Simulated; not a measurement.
The structure below was handed to an optimiser as a first guess. ZrO, multiplicity 3.

```xyz
2

Zr    -0.0013     0.0157    -1.0692
O      0.0013    -0.0157     1.0692
```
Charge 0, spin multiplicity 3.

Problem. Describe the outcome of relaxing it with r2SCAN/def2-TZVP with def2 ECPs, unrestricted.

Solution. After 4 energy evaluations the energy has fallen by 47.1 kcal/mol and the intended bonds are there. The end point (C∞v): minimum.

Final geometry:
```xyz
2

Zr    -0.0011     0.0127    -0.8674
O      0.0011    -0.0127     0.8674
```

No other multiplicity that converged ends lower. At the end point <S²> = 2.01. Spin–orbit coupling is left out, which matters for heavy atoms. Bonds are judged by distance (1.2 times the sum of covalent radii, 1.32 for bridging hydrogen, 1.5 where pieces are held stiffly; atoms across a flat four-ring of two O, N, S or halogen bridges, and doubly bridged s-block atoms, are not joined).
